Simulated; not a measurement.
# Cost against result

Saddle point of CH5BClN, closed shell (CH₅BClN ([CH3][B]([NH2])[Cl]) → BNHCl ([NH][B][Cl]) + CH₄; bonds formed: C2–H4; bonds broken: B1–C2, N3–H4), PBE0-D4/def2-TZVP structure:

B1  (-0.571, -0.463, -0.325)
C2  (0.545, 0.908, 0.116)
N3  (-0.255, -1.525, 0.408)
H4  (0.500, -0.279, 0.567)
Cl5  (-1.694, 0.073, -1.574)
H6  (0.980, 1.120, -0.858)
H7  (-0.186, 1.652, 0.422)
H8  (1.366, 0.949, 0.848)
H9  (-0.685, -2.436, 0.396)
(Å)

Barriers are electronic and count from the start structure reached by relaxing down the imaginary mode.

Program: an electronic-structure code. Basis: as named in each row. Cores are frozen in the correlated methods. B3LYP uses VWN-RPA correlation. Extrapolation: Hartree–Fock as exp(−7.88 √X), correlation as X^−2.97.

Times are rough, for one single point on 4 threads of a shared host (Arm Neoverse V1).

The estimate by CCSD(T) at an estimated basis limit (MP2 extrapolated from triple and quadruple zeta, plus CCSD(T) − MP2 in triple zeta) is 3.674 eV.

| method | basis | time (s) | barrier (eV) | method less estimate |
| --- | --- | --- | --- | --- |
| HF | STO-3G | under 1 | 6.345 | 2.671 |
| PBE-D4 | STO-3G | under 1 | 4.547 | 0.873 |
| SPW92 | def2-SVP | under 1 | 3.152 | -0.523 |
| B3LYP-D4 | 6-31G | under 1 | 4.048 | 0.374 |
| PBE-D4 | def2-SVP | under 1 | 3.280 | -0.394 |
| PBE0-D4 | def2-SVP | under 1 | 3.557 | -0.117 |
| SPW92 | def2-TZVPP | under 1 | 3.179 | -0.495 |
| PBE-D4 | def2-TZVPP | 1 | 3.301 | -0.373 |
| BLYP-D4 | def2-TZVPP | 1 | 3.439 | -0.235 |
| CCSD(T) | def2-SVP | 2 | 3.732 | 0.058 |
| B3LYP-D4 | def2-TZVPP | 2 | 3.638 | -0.036 |
| BHLYP-D4 | def2-TZVPP | 2 | 3.941 | 0.267 |
| PBE0-D4 | def2-TZVPP | 2 | 3.559 | -0.115 |
| CAM-B3LYP-D4 | def2-TZVPP | 2 | 3.734 | 0.060 |
| wB97M-V | def2-SVP | 2 | 3.646 | -0.028 |
| r2SCAN-D4 | def2-TZVPP | 3 | 3.497 | -0.177 |
| r2SCAN0-D4 | def2-TZVPP | 3 | 3.667 | -0.007 |
| B2PLYP | def2-TZVPP | 3 | 3.654 | -0.020 |
| PBE-QIDH | def2-TZVPP | 3 | 3.691 | 0.017 |
| RPA on PBE | def2-TZVPP | 3 | 3.644 | -0.030 |
| wB97X-V | def2-TZVPP | 4 | 3.730 | 0.056 |
| wB97M-V | def2-TZVPP | 5 | 3.656 | -0.018 |
| B97M-V | def2-TZVPP | 5 | 3.655 | -0.019 |
| MP2 | def2-QZVPP | 11 | 3.585 | -0.089 |
| CCSD(T) | def2-TZVPP | 40 | 3.683 | 0.009 |

All methods are single points on the PBE0-D4 structures.

No T1 diagnostic of these runs exceeds 0.013.

Labels in which every atom is bracketed show which atoms are joined, not bond orders.
